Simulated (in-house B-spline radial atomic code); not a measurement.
**Removing one electron from At LXXXIV (At83+)**

Closed shell 1s2. Computed with an all-electron radial atomic-structure program (B-spline basis): Koopmans values of Dirac-Hartree-Fock plus a diagonal self-energy, in second order or with its direct term screened (direct RPA, with the hole-particle interaction, or full time-dependent Hartree-Fock), linearised in energy; no-pair Dirac-Coulomb Hamiltonian, finite nucleus. Shifts add to the Koopmans value (the ΔSCF shift is orbital relaxation alone); the final value takes TDHF screening with Breit and QED.

Command:
```bash
python run_mb.py task.json out
```
Settings (nuclear radius in fm, box in bohr, cutoff in hartree):
```
basis_form          2
Z                   85
core_configuration  1s2
rms_radius          5.53912
mass_number         210
speed_of_light      137.036
box_radius          1.792
lmax                7
intervals           55
virtual_cutoff      28900.0
```

Time taken, with all properties: 0.7 s on 1 thread of Arm Neoverse N1, on a shared host.

Energies in eV:

```json
{"subshell": "1s1/2", "Koopmans": "108376.16", "ΔSCF shift": "-2.272", "second order": "?", "direct RPA": "?", "hole-particle": "?", "TDHF": "?", "Breit + QED": "?", "final": "?"}
```

Problem. What does the self-energy do to 1s1/2?

Solution. It shifts the removal energy by -0.889 eV in second order, -0.854 with direct RPA, -0.894 with the hole-particle term and -0.901 with TDHF screening (quasi-particle weight 1.000); Breit and QED add -450.305 eV. The final value is 107924.95 eV, against 107930 ± 0.4 eV (NIST, tabulated theory). Recoil and two-electron QED terms are left out.
